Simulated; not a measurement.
The uranium ion U68+, configuration [Ar] 3d6.

Method: scalar-relativistic Kohn-Sham, BLYP, spin-polarised, spherical densities, finite nucleus; open shells are filled with parallel spins first (spin-orbit coupling, left out, can overturn this in heavy ions); Fermi nuclear charge, rms radius 5.8571 fm; computed with a radial shooting solver on a logarithmic mesh with Libxc functionals.

Energy parts (Ry):
part                        energy
total                  -46368.3386
kinetic                 55875.2791
electron-nucleus      -107462.6778
Hartree                  5789.7663
exchange-correlation     -570.7063

Orbitals (lengths in bohr, moments of r in powers of bohr):
orbital,occ.,eigenvalue (Ry),<r^4>,<r^2>
1s up,1,-8888.432,1.959e-07,0.0002619
1s down,1,-8888.407,1.958e-07,0.0002619
2s up,1,-1953.313,0.00002629,0.003880
2s down,1,-1951.623,0.00002623,0.003875
2p up,3,-1685.543,0.00002368,0.003454
2p down,3,-1684.093,0.00002361,0.003448
3s up,1,-731.0600,0.0008056,0.02330
3s down,1,-728.9319,0.0008093,0.02336
3p up,3,-655.0483,0.0009106,0.02439
3p down,3,-652.9799,0.0009158,0.02446
3d up,5,-596.0597,0.0006478,0.01967
3d down,1,-593.4800,0.0006536,0.01975
4s up,0,-374.4112,0.01028,0.08619
4s down,0,-373.5876,0.01037,0.08654
4p up,0,-345.0031,0.01216,0.09320
4p down,0,-344.2393,0.01228,0.09365

The highest occupied level is 3d down at -8074.7 eV. Summed over all electrons, <r^2> = 0.3403 bohr^2, which gives a Langevin (diamagnetic) susceptibility term of -0.269 x 10^-6 cm^3/mol. The density falls to 0.001 e/bohr^3 at r = 0.49 bohr. The electron density at the nucleus is 6.723e+06 e/bohr^3 (large components only).

The run behind this needed 0.15 s of wall time on one thread (processor not recorded).
